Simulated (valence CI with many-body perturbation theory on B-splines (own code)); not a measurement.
## Cn81+: key properties

Computed by configuration interaction combined with many-body perturbation theory (CI+MBPT): three valence electrons over a frozen Dirac-Fock core [Ar] 3d10, radial functions for each j: 11 s, 11 p, 9 d, 7 f, 5 g, 2 h, 1 i, with the one-electron correlation potential Σ1, the two-electron term Σ2, the three-electron term Σ3, Breit, model QED; selected CI, second order for the rest (own B-spline code, finite nucleus).

No measured spectrum was set against this ion. As an estimate, large intervals hold to a few tenths of a per cent, small ones and those within an open d or f shell to about a per cent. The start configuration was taken from a lighter ion of the sequence.

Levels are named by their leading jj configuration (3d3/2^4 stands for four electrons in 3d with j = 3/2), which in mixed levels can hold well under half, so a name can repeat and another be missing.

Rates and lifetimes use the calculated energies. Strong lines usually hold to 10 to 20 %, long lifetimes can be off by a factor of two.

What is the ground level?

(4s^2 4p1/2) J=1/2, composition 100 % 4s2 4p 2P°, g = 0.643.

Among levels below 2837.0 eV, which E1 lines absorb most strongly from the ground level?

to (4s^2 4d3/2) J=3/2 at 0.9737 nm, f = 1.28; to (4s 4p1/2 4p3/2) J=3/2 at 1.047 nm, f = 0.680; to (4s 4p1/2 4p3/2) J=1/2 at 1.044 nm, f = 0.580.

Where does the other parity begin?

At (4s 4p1/2^2) J=1/2, 210.7 eV.

How well does LS coupling describe the low levels?

Among the lowest 20 levels the leading LS term, summed over configurations, holds 64 % on average. For single configurations the figures are 63 % in LS and 98 % in jj coupling. Terms mix most in the J = 3/2 level at 1485.9 eV, where the leading one holds 34 %.

Name the longest-lived excited levels whose lifetime is computed, and their main decay.

(4s 4p3/2 4d5/2) J=9/2 at 2575.5 eV lives 149 ps, mostly by M1 to (4s 4p1/2 4d5/2) J=7/2.

What is the ionisation energy?

7767.5 eV.

What are the static dipole polarisabilities of the lowest levels?

(4s^2 4p1/2) J=1/2 0.00261 bohr³, of which the core gives 0.000272.

Timing: the run behind this took 3.1 min of wall time on one thread of Intel Xeon Platinum 8488C (Sapphire Rapids). The host was shared with other jobs, which can slow a run.
